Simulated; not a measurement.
Total energies of C$_{4}$H$_{6}$Cl$_{2}$O$_{2}$Ti (`[CH3][Ti-]1([Cl])([Cl])[O]C=CC=[O+]1`).

| atom | x (Å) | y (Å) | z (Å) |
| --- | --- | --- | --- |
| C1 | -0.2497 | -1.2146 | 1.9739 |
| Ti2 | -0.9810 | 0.3385 | 0.8318 |
| Cl3 | -1.0457 | 1.7046 | 2.5880 |
| Cl4 | -3.1038 | 0.0431 | 0.3422 |
| O5 | -0.3757 | -0.8752 | -0.6912 |
| C6 | 0.3773 | -0.7123 | -1.6829 |
| C7 | 1.0614 | 0.4674 | -1.9735 |
| C8 | 0.8935 | 1.5691 | -1.1610 |
| O9 | 0.1646 | 1.6061 | -0.1196 |
| H10 | -0.7331 | -1.1954 | 2.9507 |
| H11 | 0.8245 | -1.0324 | 2.0899 |
| H12 | -0.4177 | -2.1619 | 1.4618 |
| H13 | 0.4840 | -1.5689 | -2.3582 |
| H14 | 1.6955 | 0.5279 | -2.8458 |
| H15 | 1.4059 | 2.5040 | -1.4063 |

The species carries charge 0 and has multiplicity 1. Correlated methods include outer-core shells of Ti, which these sets cover unevenly. Scalar relativity is left out up to krypton. The geometry is a stationary point of PBE0-D4/def2-TZVP. Basis def2-TZVPP.

RPA on PBE orbitals: Hartree–Fock energy of these orbitals -2072.25276 Eh, correlation -3.05127 Eh (frozen core).

| functional | energy without D4 (Eh) | D4 term (kJ/mol) |
| --- | --- | --- |
| LDA (SPW92) | -2069.20956 | – |
| PBE | -2075.75493 | -49.1 |
| revPBE | -2076.34415 | -133.9 |
| BLYP | -2076.64564 | -103.9 |
| r2SCAN | -2076.46254 | -13.2 |
| B97M-V | -2076.22350 | – |
| PBE0 | -2075.83820 | -42.5 |
| B3LYP | -2076.74804 | -78.5 |
| r2SCANh | -2076.42198 | -14.1 |
| r2SCAN0 | -2076.36531 | -15.6 |
| HSE06 (plane-wave form) | -2075.79931 | -40.0 |
| BHLYP | -2076.47399 | -63.3 |
| CAM-B3LYP | -2076.61308 | -43.9 |
| LC-ωPBE | -2076.04164 | – |
| ωB97X-V | -2076.33021 | – |
| ωB97M-V | -2076.47540 | – |
| B2PLYP | -2076.04194 | – |
| PBE-QIDH | -2075.50917 | – |

B3LYP takes the VWN-RPA correlation (the form of Gaussian; ORCA's B3LYP/G). HSE06 is the plane-wave form, built on full-range PBE exchange. The double hybrids freeze the cores in their second-order part.

LC-ωPBE has ω = 0.4 bohr⁻¹.

Wall times of runs on this molecule (15 atoms): PBE0-D4/def2-TZVPP single point, 8 s; B97M-V/def2-TZVPP single point, 9 s; LC-wPBE/def2-TZVPP single point, 16 s; wB97M-V/def2-TZVPP single point, 18 s; PBE0-D4/def2-TZVP relaxation, 58 s; PBE0-D4/def2-TZVP vibrational analysis, 4.3 min. They ran on one NVIDIA H100 GPU, with 5 threads of AMD EPYC 7R13. The hosts and some GPUs were shared, and the program was a development build.
